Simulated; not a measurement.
Ionisation ladder of francium, from Fr XLV to Fr LXVI. Each ion is in the ground configuration listed by NIST, and IE = E(next ion) - E(this ion). All-electron calculation, scalar-relativistic Kohn-Sham, r2SCAN, spin-polarised, spherical densities, finite nucleus; open shells are filled with parallel spins first (spin-orbit coupling, left out, can overturn this in heavy ions); meta-GGA in the generalised Kohn-Sham scheme; Fermi nuclear charge, rms radius 5.6951 fm. Program: a radial shooting solver on a logarithmic mesh with Libxc functionals.

species        configuration  E (hartree)  IE, Delta-SCF (eV)  -e(HOMO) (eV)     HOMO  <r> HOMO (bohr)  IE, NIST (eV)       kind  error (eV)
Fr XLV              [Kr] 4d7  -22991.7135              2331.0         2300.6  4d down            0.340           2317     theory       +14.0
Fr XLVI             [Kr] 4d6  -22906.0498              2395.1         2364.6  4d down            0.338           2384     theory       +11.1
Fr XLVII            [Kr] 4d5  -22818.0331              2483.1         2451.5    4d up            0.336           2450     theory       +33.1
Fr XLVIII           [Kr] 4d4  -22726.7821              2549.7         2517.9    4d up            0.334           2564     theory       -14.3
Fr XLIX             [Kr] 4d3  -22633.0826              2616.5         2584.7    4d up            0.332           2631     theory       -14.5
Fr L                [Kr] 4d2  -22536.9264              2683.6         2651.6    4d up            0.330           2706     theory       -22.4
Fr LI               [Kr] 4d1  -22438.3073              2750.7         2718.7    4d up            0.328           2774     theory       -23.3
Fr LII                  [Kr]  -22337.2201              3116.5         3085.6       4p            0.330           3049     theory       +67.5
Fr LIII    [Ar] 3d10 4s2 4p5  -22222.6905              3182.0         3151.7  4p down            0.328           3115     theory       +67.0
Fr LIV     [Ar] 3d10 4s2 4p4  -22105.7535              3245.6         3216.3  4p down            0.327           3190     theory       +55.6
Fr LV      [Ar] 3d10 4s2 4p3  -21986.4809              3336.4         3304.7    4p up            0.325           3257     theory       +79.4
Fr LVI     [Ar] 3d10 4s2 4p2  -21863.8717              3403.2         3372.1    4p up            0.324           3556     theory      -152.8
Fr LVII    [Ar] 3d10 4s2 4p1  -21738.8051              3468.1         3438.1    4p up            0.322           3635     theory      -166.9
Fr LVIII       [Ar] 3d10 4s2  -21611.3548              3840.3         3813.4       4s            0.310           3828     theory       +12.3
Fr LIX         [Ar] 3d10 4s1  -21470.2268              3918.2         3891.0    4s up            0.309           3907  semi-emp.       +11.2
Fr LX              [Ar] 3d10  -21326.2371              6434.8         6361.7       3d            0.143           6365     theory       +69.8
Fr LXI              [Ar] 3d9  -21089.7628              6589.6         6516.1  3d down            0.143           6516     theory       +73.6
Fr LXII             [Ar] 3d8  -20847.5998              6745.0         6671.3  3d down            0.142           6678     theory       +67.0
Fr LXIII            [Ar] 3d7  -20599.7250              6900.9         6827.0  3d down            0.141           6849     theory       +51.9
Fr LXIV             [Ar] 3d6  -20346.1222              7056.9         6983.1  3d down            0.140           7013     theory       +43.9
Fr LXV              [Ar] 3d5  -20086.7858              7274.8         7197.7    3d up            0.139           7172     theory      +102.8
Fr LXVI             [Ar] 3d4  -19819.4415              7437.6         7360.1    3d up            0.138           7500     theory       -62.4

Reference values: NIST Atomic Spectra Database (exp. = measured, semi-emp. = semi-empirical, theory = theoretical value adopted there). The ionisation energy per charge of the ion left behind rises most, in proportion, at Fr LX ([Ar] 3d10), from 66.409 to 107.25 eV. Open shells are spherical and high-spin; term and fine-structure splittings are not resolved. Spin-orbit splitting is averaged out at the scalar-relativistic level.

Time and hardware: 23 timed runs behind this needed 0.11 to 0.17 s of wall time each (median 0.15 s), on one thread (processor not recorded).
